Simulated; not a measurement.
Rf IV, configuration [Rn] 5f14 6d1 (not the ground configuration). All-electron calculation, scalar-relativistic Kohn-Sham, BLYP, spin-polarised, spherical densities, point nucleus; open shells are filled with parallel spins first (spin-orbit coupling, left out, can overturn this in heavy ions). Program: a radial shooting solver on a logarithmic mesh with Libxc functionals.

Local quantities along the radius. ELF = 1/(1 + alpha^2) is the electron localisation function; alpha = (tau - tau_W)/tau_unif compares the Pauli kinetic energy density with that of the uniform gas (summed over spins); s = |grad rho|/(2 (3 pi^2)^(1/3) rho^(4/3)) is the reduced gradient. tau is taken from the large components.

r (bohr)	ELF	alpha	s
0.001029	1.000	0.01886	0.9590
0.001405	0.999	0.02410	0.8448
0.001905	0.999	0.03218	0.7686
0.002581	0.998	0.04586	0.7229
0.003498	0.995	0.07103	0.7056
0.004741	0.985	0.1221	0.7153
0.006425	0.947	0.2368	0.7471
0.008778	0.788	0.5181	0.7762
0.0119	0.472	1.057	0.7159
0.01612	0.334	1.411	0.4854
0.02185	0.505	0.9900	0.2949
0.02961	0.727	0.6133	0.3194
0.04014	0.702	0.6519	0.4398
0.05439	0.411	1.196	0.4444
0.07431	0.435	1.140	0.2126
0.1007	0.692	0.6667	0.2734
0.1365	0.506	0.9885	0.4318
0.185	0.375	1.290	0.1980
0.2507	0.699	0.6561	0.2585
0.3398	0.509	0.9825	0.5235
0.4642	0.355	1.347	0.2704
0.6291	0.643	0.7452	0.3109
0.8526	0.502	0.9969	0.4671
1.155	0.487	1.027	0.5341
1.566	0.508	0.9850	0.8013
2.122	0.268	1.654	1.438
2.899	0.052	4.273	2.724
3.929	0.008	11.00	5.675
5.325	0.000	46.64	16.84

On this mesh the ELF has minima near r = 0.016, 0.064, 0.16, 0.40, 0.99 bohr, which separate the shells, and maxima near 0.034 (0.75), 0.10 (0.69), 0.25 (0.70), 0.63 (0.64), 1.3 (0.52).

Self-consistent cycle (total energy in hartree, residual of the potential): 1: -38487.61783, 3e+01; 2: -38521.03018, 2e+01; 3: -38525.39045, 2e+00; 4: -38524.16793, 2e+00; 5: -38524.61642, 3e-01; 6: -38524.66142, 7e-02; 7: -38524.66393, 2e-02; 8: -38524.66406, 5e-03; 9: -38524.66408, 5e-04; 10: -38524.66408, 2e-04; 11: -38524.66408, 2e-05; 12: -38524.66408, 9e-07; 13: -38524.66408, 6e-08; 14: -38524.66408, 2e-08; 15: -38524.66408, 8e-09.

Cost: the run behind this took 0.59 s (wall time) on one thread (processor not recorded).
